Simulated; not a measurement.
Polarisability of the titanium ion Ti3+, [Ar] 3d1, at imaginary frequency. All-electron calculation, non-relativistic Kohn-Sham, exchange-only LDA, spin-polarised, spherical densities, point nucleus; open shells are filled with parallel spins first. Program: a radial shooting solver on a logarithmic mesh with Libxc functionals. Response by self-consistent Sternheimer equations with the Hartree and adiabatic exchange-only LDA kernel.

w (hartree)  alpha1(iw) (bohr^3)
0.00266                    2.386
0.0143                     2.386
0.0360                     2.384
0.0697                     2.376
0.118                      2.357
0.186                      2.316
0.280                      2.241
0.413                      2.116
0.605                      1.925
0.892                      1.650
1.35                       1.275
2.12                      0.8291
3.59                      0.4197
6.94                      0.1536
17.5                     0.03483

Static values: alpha1 = 2.386 bohr^3 (0.3536 angstrom^3; uncoupled 3.407). C6 = 6.211, triple-dipole C9 = 10.41 atomic units. One-pole (London) frequency 4 C6 / (3 alpha1^2) = 1.454 hartree, against 1.252 for minus the highest occupied eigenvalue. The dipole shielding factor is 0.864, as the force sum rule N/Z = 0.864 demands.

Timing: the calculation behind this took 0.62 s (wall time) on one thread (processor not recorded).
